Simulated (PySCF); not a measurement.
Two species compared at the same levels of theory.

First species: acetyl chloride, C2H3ClO.
Bonds: C1–C2, C2–O3 (double), C2–Cl4. Hydrogens: H5, H6, H7 on C1.

Second species: C5H9BO2S.
InChI=1S/C5H9BO2S/c1-4(9)5-2-3-7-6-8-5/h5-6H,2-3H2,1H3/t5-/m0/s1

Levels: CAM-B3LYP/def2-SVPD for HOMO energy, LUMO energy, HOMO–LUMO gap and static isotropic polarisability; TDDFT CAM-B3LYP/def2-SVPD for lowest singlet excitation. Geometries: PBE0-D3(BJ)/def2-SVP. All species are isolated and taken at one optimised geometry, non-relativistic unless stated. Electronic properties by PySCF.

Values for the first species:

| Item | Value |
| --- | --- |
| HOMO energy | -10.14 eV |
| LUMO energy | -0.02 eV |
| HOMO–LUMO gap | 10.12 eV |
| Lowest singlet excitation | 5.21 eV |
| Static isotropic polarisability | 43.3 au |

Task: Estimate the same properties for the second species, and the change in each.

Result: 
```
                       property      first    second  second less first
                    HOMO energy  -10.14 eV  -7.98 eV           +2.16 eV
                    LUMO energy   -0.02 eV  -1.13 eV           -1.11 eV
                  HOMO–LUMO gap   10.12 eV   6.85 eV           -3.27 eV
      lowest singlet excitation    5.21 eV   2.60 eV           -2.61 eV
static isotropic polarisability    43.3 au   98.1 au           +54.8 au
```

On the first: The 6 singlets span 5.21 to 8.29 eV, and their oscillator strengths add up to 0.13. No computed singlet falls in the visible range (750 to 380 nm, 1.65 to 3.26 eV); S1 lies 1.95 eV above its blue end.

On the second: The principal polarisabilities are 75.1, 98.6 and 120.6 au; their mean is the isotropic value. In wavenumbers S1 is 20900 cm⁻¹ (1 eV = 8065.54 cm⁻¹).

Time and hardware: of two timed runs behind this (TDDFT CAM-B3LYP/def2-SVPD; inputs of 7 to 18 atoms), the shorter took 4.6 s of wall time and the longer 6.8 min, on one thread of Arm Neoverse N1 or Intel Xeon 6975P-C. The hosts were shared with other jobs, which can slow a run.
